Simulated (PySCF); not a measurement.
**Dipole polarisabilities along the noble gases, charge +2**

Calculated with PySCF 2.14 for the ground configurations, without spin-orbit coupling: coupled response for Hartree-Fock and DFT. Mean α in bohr³, C₆ of like pairs in atomic units.

| species | α UHF | α PBE | α PBE0 | C₆ UHF | C₆ PBE | C₆ PBE0 |
| --- | --- | --- | --- | --- | --- | --- |
| Ne²⁺ [He] 2s2 2p4 (aug-cc-pwCVTZ, non-relativistic) | 0.8341 | 0.8759 | 0.8606 | 1.042 | 1.119 | 1.092 |
| Ar²⁺ [Ne] 3s2 3p4 (aug-cc-pwCVTZ, non-relativistic) | 4.804 | 4.841 | 4.807 | 16.84 | 17.01 | 16.85 |
| Kr²⁺ [Ar] 3d10 4s2 4p4 (aug-cc-pwCVTZ-PP with ECP10MDF, ECP) | 7.438 | 7.582 | 7.500 | 36.89 | 37.75 | 37.24 |
| Xe²⁺ [Kr] 4d10 5s2 5p4 (aug-cc-pwCVTZ-DK3, spin-free X2C) | 12.80 | 12.87 | 12.76 | 92.56 | 92.87 | 91.98 |
| Rn²⁺ [Xe] 4f14 5d10 6s2 6p4 (aug-cc-pwCVTZ-DK3, spin-free X2C) | 15.19 | 15.49 | 15.29 | 130.4 | 133.0 | 131.1 |
